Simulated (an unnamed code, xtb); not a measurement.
One start relaxed at several levels (xtb for GFN2-xTB, else the unnamed code in def2-SVP; the unnamed code runs restricted): Si(Me)3(NMe2) (intended: SMILES CN(C)[Si](C)(C)C), reference geometry (rough xTB geometry).

```xyz
22

C      1.1806     1.7500    -0.6912
N      0.0085     0.9087    -0.6458
C     -0.6814     0.8972    -1.9126
Si    -0.1100    -0.4205     0.4598
C      0.9143    -1.9684    -0.0212
C      0.4978     0.1852     2.1602
C     -1.9447    -0.9254     0.5596
H      1.6330     1.8090     0.2934
H      1.9258     1.3720    -1.4008
H      0.8946     2.7565    -1.0045
H     -0.0654     0.4657    -2.7103
H     -1.5970     0.3206    -1.8312
H     -0.9371     1.9196    -2.1991
H      1.9745    -1.7378    -0.0849
H      0.7984    -2.7666     0.7049
H      0.6103    -2.3633    -0.9869
H      0.0590     1.1390     2.4309
H      1.5773     0.2952     2.1874
H      0.2305    -0.5310     2.9302
H     -2.1097    -1.5766     1.4108
H     -2.2651    -1.4664    -0.3251
H     -2.5942    -0.0630     0.6765
```
Charge 0, spin multiplicity 1.

PBE started from a stationary point reached with GFN2-xTB; PBE0 started from a stationary point reached with GFN2-xTB. Bonds are judged by distance (1.2 times the sum of covalent radii, 1.32 for bridging hydrogen, 1.5 where pieces are held stiffly; atoms across a flat four-ring of two O, N, S or halogen bridges, and doubly bridged s-block atoms, are not joined).

```tsv
level	first stationary point	lowering from it (kcal/mol)	final structure	point group	C–N bonds (Å)	C–Si bonds (Å)	N–Si bonds (Å)	lowest mode (cm⁻¹)	rough cost (core-s, shared machine)
GFN2-xTB	minimum	0.0	same bonds	Cs	1.443	1.905 to 1.918	1.734	41	-
PBE	minimum	0.0	same bonds	Cs	1.449	1.894 to 1.902	1.770	25	1000 (from a pre-relaxed start)
PBE0	minimum	0.0	same bonds	Cs	___	___	___	20	2000 (from a pre-relaxed start)
```

Task: Estimate the withheld PBE0 entries.

Result: 
- PBE0, C–N bonds (Å): 1.439
- PBE0, C–Si bonds (Å): 1.882 to 1.889
- PBE0, N–Si bonds (Å): 1.755
